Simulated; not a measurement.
All-electron atom: Cu2+ in [Ar] 3d9.

Calculated with a radial shooting solver on a logarithmic mesh with Libxc functionals: scalar-relativistic Kohn-Sham, r2SCAN, spin-polarised, spherical densities, finite nucleus; open shells are filled with parallel spins first; meta-GGA in the generalised Kohn-Sham scheme; Fermi nuclear charge, rms radius 3.8823 fm.

Energy parts (hartree):
part                       energy
total                 -1654.03522
kinetic                1678.73511
electron-nucleus      -3958.07571
Hartree                 692.45783
exchange-correlation    -67.15246

Orbitals (lengths in bohr, moments of r in powers of bohr; r(90%) holds 90 % of the orbital's charge):
\begin{tabular}{lrrrrr}
orbital & occ. & eigenvalue (hartree) & <r> & <1/r> & r(90%) \\ \hline
1s down & 1 & -327.2239 & 0.05214 & 29.15 & 0.0931 \\
1s up & 1 & -327.2237 & 0.05214 & 29.15 & 0.0931 \\
2s up & 1 & -40.38544 & 0.2348 & 6.344 & 0.364 \\
2s down & 1 & -40.35675 & 0.2347 & 6.347 & 0.363 \\
2p up & 3 & -34.91684 & 0.2064 & 6.209 & 0.337 \\
2p down & 3 & -34.89519 & 0.2063 & 6.212 & 0.337 \\
3s up & 1 & -5.32554 & 0.7091 & 2.002 & 1.06 \\
3s down & 1 & -5.27028 & 0.7101 & 1.998 & 1.06 \\
3p up & 3 & -3.70021 & 0.7443 & 1.849 & 1.15 \\
3p down & 3 & -3.64545 & 0.7459 & 1.844 & 1.15 \\
3d up & 5 & -1.11719 & 0.9107 & 1.467 & 1.57 \\
3d down & 4 & -1.06622 & 0.9240 & 1.453 & 1.60 \\
\end{tabular}

The highest occupied level is 3d down at -29.013 eV. Summed over all electrons, <r^2> = 15.42 bohr^2, which gives a Langevin (diamagnetic) susceptibility term of -12.2 x 10^-6 cm^3/mol.

Time and hardware: the calculation behind this took 0.16 s on one thread (processor not recorded).
